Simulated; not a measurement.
Molecular dynamics of Cl2GaH3

Input:

```yaml
crystal:
  periodic: [false, false, false]
  atoms:
    - { symbol: Ga, position_ang: [-0.022461, -0.364985, -0.124019] }
    - { symbol: Cl, position_ang: [-0.111455, 0.030332, 2.378153] }
    - { symbol: H, position_ang: [1.380273, 0.049769, -0.662011] }
    - { symbol: Cl, position_ang: [-1.931477, 0.221938, -0.977702] }
    - { symbol: H, position_ang: [-0.165363, -1.897017, 0.634061] }
    - { symbol: H, position_ang: [-0.173018, -1.294838, 1.589918] }
basis:
  gaussian: { orbitals: def2-SVP }
hamiltonian:
  xc: blyp
  dispersion: d4
md:
  timestep: 0.5
  n_steps: 200
  ensemble: nve
  temperature: 300.0
  initial_velocities: maxwell_boltzmann
  seed: 7765
```

Run as:

```bash
$ dft run input.yaml --threads 2 --pin off --max-ram 3072MiB --backend cpu --events-out ev --progress --plain --runs-dir out
```

It starts at the highest image of a converged band, a first-order saddle point between two minima.

Output, in part (step lines, the closing report, with atoms numbered from 0):

```
md step     0: t =     0.00 fs  T =   300.0 K  F+E_penalty+E_count = -77460.08354850 eV  E_kin = 0.155112 eV  conserved = -77459.92843651 eV  (24 SCF iters)
[... lines left out ...]
Total energy: -77460.31878362 eV, -2846.6142108083 hartree
Atom 0 at    -0.028230    -0.416069    -0.383405 Å, force    -0.051468     0.198199     0.278252 eV/Å
Atom 1 at    -0.012768     0.076131     2.943829 Å, force    -0.767352    -0.316514     0.312729 eV/Å
Atom 2 at     1.073973     0.645340    -0.123739 Å, force     0.133275     0.281338    -0.094232 eV/Å
Atom 3 at    -1.990079     0.234944    -1.079167 Å, force    -0.111855     0.141630    -0.045092 eV/Å
Atom 4 at     0.078111    -1.938841    -0.233524 Å, force     0.049409    -0.600442     0.012357 eV/Å
Atom 5 at    -1.120876    -0.383201     3.535189 Å, force     0.747992     0.295790    -0.464014 eV/Å
Dipole moment:     0.099351    -0.155994     0.438246 e Å
```

The steps, from the saved trajectory:

```
time (fs)  T (K)  potential energy less start (eV)  conserved less start (meV/atom)
      0.0    300                             0.000                             0.00
      3.0    254                             0.024                             0.00
      6.0    163                             0.071                             0.02
      9.0    167                             0.069                             0.02
     12.0    241                             0.031                            -0.02
     15.0    211                             0.046                             0.01
     18.0    220                             0.042                             0.04
     21.0    364                            -0.033                            -0.04
     24.0    357                            -0.029                             0.04
     27.0    456                            -0.081                            -0.06
     30.0    455                            -0.080                             0.03
     33.0    595                            -0.153                            -0.06
     36.0    533                            -0.120                             0.06
     39.0    663                            -0.188                            -0.08
     42.0    640                            -0.176                             0.02
     45.0    702                            -0.208                            -0.04
     48.0    684                            -0.198                             0.04
     51.0    743                            -0.229                            -0.08
     54.0    589                            -0.149                             0.06
     57.0    684                            -0.199                            -0.06
     60.0    623                            -0.167                             0.04
     63.0    638                            -0.175                            -0.05
     66.0    607                            -0.158                             0.03
     69.0    699                            -0.207                            -0.06
     72.0    616                            -0.163                             0.07
     75.0    749                            -0.232                            -0.09
     78.0    668                            -0.190                             0.03
     81.0    708                            -0.211                            -0.04
     84.0    674                            -0.193                             0.04
     87.0    719                            -0.217                            -0.07
     90.0    607                            -0.159                             0.06
     93.0    753                            -0.235                            -0.08
     96.0    685                            -0.199                             0.06
     99.0    762                            -0.239                            -0.07
```

The run went to its last step. The conserved energy stayed within 0.095 meV per atom of its start (net change -0.035 meV per atom), so the integration is sound. The kinetic energy rose, since the run started high on the potential surface and went downhill. It ends in pieces (ClGaH2 + ClH), so much of that is their flight and rotation, not heat. A run of 0.1 ps of so small a system gives no equilibrium averages. The orbitals stay closed-shell, which can raise the energy where a bond breaks towards radicals; this wasn't checked here.

Between its relaxed ends the band would form Ga1–H5, Cl2–H6 and break Ga1–Cl2, H5–H6. These pairs go: Ga1–H5 1.72 → 1.53 Å, Cl2–H6 1.54 → 1.34 Å, Ga1–Cl2 2.53 → 3.36 Å, H5–H6 1.13 → 4.25 Å. In the last frame they stand as after the step (other bonds may differ from the relaxed reactants and products). It ends as ClGaH2 + ClH. Pairs count as bonded within 1.25 times the sum of covalent radii (0.12 Å more for H–H).

Last frame:

```xyz
6
Properties=species:S:1:pos:R:3
Ga -0.028 -0.416 -0.383
Cl -0.013 0.076 2.944
H 1.074 0.645 -0.124
Cl -1.990 0.235 -1.079
H 0.078 -1.939 -0.234
H -1.121 -0.383 3.535
```

Run time: 3.1 min on 2 threads of Arm Neoverse V2, on a shared host, peak memory 0.14 GiB.
